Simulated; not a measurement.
Program: an electronic-structure code. Geometries: PBE0-D4/def2-TZVP. ΔE: electronic, gas phase. CCSD(T)/CBS adds triple-zeta CCSD(T) − MP2 to the extrapolated MP2 energy (def2 sets, frozen cores). This one scheme is used for every species. DFT in def2-TZVPP. B3LYP here is the variant with VWN-RPA as its local correlation; programs differ in this. One conformer a species, not always the lowest.

`BBN` + `NCS` → `NBC(N)S` + BH₃  (formal exchange of groups at a B–B bond)

CCSD(T)/CBS gives -4.6 kcal/mol.

Task: Another level gave -3.1 kcal/mol. Which?
A. PBE0/def2-TZVPP
B. LDA (SPW92)/def2-TZVPP
C. MP2/def2-TZVPP
D. B3LYP-D4/def2-TZVPP

Result: B. LDA (SPW92) -3.1, B3LYP-D4 -4.2, PBE0 -1.9, MP2/def2-TZVPP -6.7 kcal/mol.

Largest T1 diagnostic among the species: 0.013.

The D4 term adds −2.1 kcal/mol with B3LYP and −1.2 kcal/mol with PBE0; it sums over pairs of atoms, weighted by their polarisabilities, and B3LYP, whose exchange is more repulsive, gets the larger term. In def2-TZVPP, CCSD(T) changes the Hartree–Fock value by −1.7 kcal/mol (the triples alone add −0.6 kcal/mol) and MP2 changes it by −3.3 kcal/mol.

CCSD(T)/CBS has its own doubt, a few kJ/mol and more with outer-core shells, so smaller differences from it don't rank the levels.

Wall-clock times of runs on species here (4 to 12 atoms): PBE0-D4/def2-TZVPP single point (4 runs), 0.45 to 3.2 s each; PBE0-D4/def2-TZVP vibrational analysis (4 runs), 3.5 s to 2.5 min each. They ran on 2 to 4 threads of Arm Neoverse V1 or Arm Neoverse V2 (where recorded). Some hosts were shared with other jobs. The program was a development build.
